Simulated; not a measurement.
Reaction (formal exchange of groups at a B–C bond): `C/C=C\BN` + `FI` → `NBF` + `C/C=C/I`

Isolated molecules relaxed with PBE0-D4/def2-TZVP; ΔE leaves out vibrations. CCSD(T)/CBS is the MP2 limit (def2-TZVPP, def2-QZVPP) plus CCSD(T) − MP2 in def2-TZVPP, frozen cores. This one scheme is used for every species. Double bonds are as drawn, so ΔE can hold a change between cis and trans. DFT in def2-TZVPP. def2 core potentials past Kr. For I outer-core shells are correlated without core-valence functions, which leaves a few kJ/mol of doubt a bond. One conformer a species, not always the lowest.

Is it downhill or uphill in electronic energy at CCSD(T)/CBS, and by how much? (Best estimate.)

The calculation gave: Downhill: ΔE = -238.5 kJ/mol.

What do these levels give: PBE-D4, PBE-QIDH, PBE0, r2SCAN0, RPA@PBE/def2-TZVPP, MP2/def2-QZVPP? (Best estimate.)

The calculation gave: PBE-D4 -221.0, PBE-QIDH -253.5, PBE0 -235.6, r2SCAN0 -247.8, RPA@PBE/def2-TZVPP -232.4, MP2/def2-QZVPP -257.9 kJ/mol.

What do rigid-rotor, harmonic-oscillator terms from PBE0-D4/def2-TZVP frequencies (298.15 K, 1 bar) make of the CCSD(T)/CBS value? (Estimate.)

The calculation gave: ΔZPE = -0.5 kJ/mol, ΔH = -239.2 kJ/mol, ΔS = 13 J/(mol·K), ΔG = -243.1 kJ/mol.

Largest T1 diagnostic among the species: 0.012.

Leaving LDA and LC-ωPBE aside and taking each functional with its dispersion term where it has one, the values, not all of them listed here, spread over 39.2 kJ/mol, from PBE-QIDH to BLYP-D4. LDA lies −11.6 kJ/mol from PBE without D4. At CCSD(T), def2-SVP lies −22.8 kJ/mol from the extrapolated value and def2-TZVPP −10.3 kJ/mol.

Wall times of runs on species here (2 to 13 atoms): BLYP-D4/def2-TZVPP single point (4 runs), 0.4 to 2.5 s each on 2 to 4 threads; LC-wPBE/def2-TZVPP single point (3 runs), 1.1 to 3.7 s each on 2 to 4 threads; MP2/def2-QZVPP single point (2 runs), 16 to 31 s each on 4 threads; CCSD(T)/def2-QZVPP single point (2 runs), 8.6 s to 2.8 min each on 2 threads. They ran on various AMD EPYC, Arm Neoverse and Intel Xeon processors (where recorded). Some hosts were shared, and the program was a development build.
